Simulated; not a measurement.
`[CH3][Al]([F])[F]` + `CCO` → `CC[O][Al]([F])[F]` + CH₄ at 600 K and 1 bar (ligand exchange at the Al–C bond).

Computed with an electronic-structure code on PBE0-D4/def2-TZVP structures; ΔE is electronic, products minus reactants. CCSD(T)/CBS is the MP2 limit (def2-TZVPP, def2-QZVPP) plus CCSD(T) − MP2 in def2-TZVPP, frozen cores. This one scheme is used for every species. Each species was taken in one conformer, which may not be the lowest.

| species | CCSD(T)/CBS energy (Eh) | H − E (kJ/mol) | S (J/(mol·K)) |
| --- | --- | --- | --- |
| `[CH3][Al]([F])[F]` | -481.63134 | 154.1 | 396.0 |
| `CCO` | -154.88256 | 250.6 | 328.9 |
| `CC[O][Al]([F])[F]` | -596.09937 | 264.8 | 473.7 |
| CH₄ | -40.46206 | 140.4 | 215.7 |

H − E and S are ideal-gas, rigid-rotor, harmonic terms from PBE0-D4/def2-TZVP, for one conformer and one mirror image of each species. 1 Eh = 2625.50 kJ/mol, R = 8.31446 J/(mol·K).

Q: By hand: ΔE, ΔH, ΔS and ΔG.

A: ΔE = (-596.09937) + (-40.46206) − (-481.63134) − (-154.88256) = -0.04753 Eh = -124.8 kJ/mol. Δ(H − E) = 264.8 + 140.4 − 154.1 − 250.6 = 0.5, so ΔH = -124.3 kJ/mol. ΔS = 473.7 + 215.7 − 396.0 − 328.9 = -35.5 J/(mol·K). ΔG = -124.3 − 600 × (-35.5)/1000 = -103.0 kJ/mol.

Q: By hand: the equilibrium constant, and the temperature at which ΔG would vanish if ΔH and ΔS stayed fixed.

A: log₁₀ K = −ΔG/(RT ln 10) = 9.0. ΔG = 0 at ΔH/ΔS = 3501 K, far beyond where these terms or the molecules hold.

ΔH outweighs TΔS. A doubt of 5 kJ/mol in ΔE shifts log₁₀ K by 0.4 here. Other conformers and mirror images would add mixing entropy, several J/(mol·K) or more a flexible species. Modes under 60 cm⁻¹, often nearly free rotors, make the harmonic entropy too high. These are equilibria of isolated gas molecules and say nothing of rates. Largest T1 diagnostic: 0.012 (customary marks: 0.02 for closed shells, 0.045 for open ones).

Wall times of runs on species here (5 to 11 atoms): PBE0-D4/def2-TZVPP single point (4 runs), 0.25 to 2.5 s each; PBE0-D4/def2-TZVP relaxation (4 runs), 0.85 to 42 s each; MP2/def2-QZVPP single point (3 runs), 9 to 19 s each; PBE0-D4/def2-TZVP vibrational analysis (4 runs), 1.7 s to 2.4 min each. They ran on 2 to 4 threads of Arm Neoverse V2 (where recorded). Some hosts were shared, so the times are rough. The program was a development build.
